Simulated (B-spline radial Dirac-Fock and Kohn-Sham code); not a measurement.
## Subshell cross sections of Cf³⁺, photon energy 130 eV

System: Cf³⁺, configuration 1s2 2s2 2p6 3s2 3p6 3d10 4s2 4p6 4d10 4f14 5s2 5p6 5d10 5f9 6s2 6p6.

Calculated with an atomic code on a B-spline grid, using Dirac-Hartree-Slater photoionisation with all multipoles and Dirac-Fock thresholds. The asymmetry parameter β is from the dipole term alone. Kinetic energies are from the vacuum level. Open shells are spread statistically over j, without multiplet splitting.

```csv
subshell,electrons,binding (eV),kinetic (eV),σ (kb),β
5f5/2,3.86,38.43,91.57,2640,0.60
5f7/2,5.14,36.66,93.34,?,?
6s,2,93.90,36.10,68.6,-0.79
6p1/2,2,67.77,62.23,233,1.53
6p3/2,4,53.18,76.82,184,-0.02
```

Question: What are σ and β for 5f7/2?

Answer: σ = 3120 kb, the largest of all subshells and 50 % of the total, and β = 0.66.

At such low photon energies correlation between channels can change these cross sections by tens of per cent.

Run: 13 s of CPU time on 1 thread of Neoverse-N1 (shared host), peak memory 0.49 GiB.
